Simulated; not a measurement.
Reactions of C3H7Al (`[CH3][Al]1[CH2][CH2]1`).

Calculated with an electronic-structure code (gas phase, PBE0-D4/def2-TZVP geometries, no zero-point term in ΔE). CCSD(T)/CBS adds triple-zeta CCSD(T) − MP2 to the extrapolated MP2 energy (def2 sets, frozen cores). This one scheme is used for every species. Functionals use def2-TZVPP. B3LYP here is the variant with VWN-RPA as its local correlation; programs differ in this. Elements past krypton have def2 core potentials. For Mo outer-core shells are correlated without core-valence functions, which leaves a few kJ/mol of doubt a bond. Each species was taken in one conformer, which may not be the lowest.

| reaction | B3LYP-D4 (kcal/mol) | CCSD(T)/CBS(def2) (kcal/mol) |
| --- | --- | --- |
| `[CH3][Al]1[CH2][CH2]1` + `NCNCN` → `[NH2][Al]1[CH2][CH2]1` + `CCNCN` | -23.7 | -24.6 |
| `[CH3][Al]1[CH2][CH2]1` + `O=CO` → `COC=O` + `[CH2]1[CH2][AlH]1` | 19.7 | 20.8 |
| `[CH3][Al]1[CH2][CH2]1` + `N=CBO` → `N=[CH][Al]1[CH2][CH2]1` + `CBO` | 6.1 | 6.7 |
| `[CH3][Al]1[CH2][CH2]1` + `[NH]=[Mo](=[NH])([NH2])[OH]` → `C[O][Mo](=[NH])(=[NH])[NH2]` + `[CH2]1[CH2][AlH]1` | 20.8 | 22.8 |

Largest T1 diagnostic: 0.022, for `[NH]=[Mo](=[NH])([NH2])[OH]`.

Wall times of runs on species here: PBE0-D4/def2-TZVP vibrational analysis (10 runs), 39 s to 3.5 min each. They ran on 2 to 4 threads of various AMD EPYC, Arm Neoverse and Intel Xeon processors (where recorded). Some shared hosts; development build.
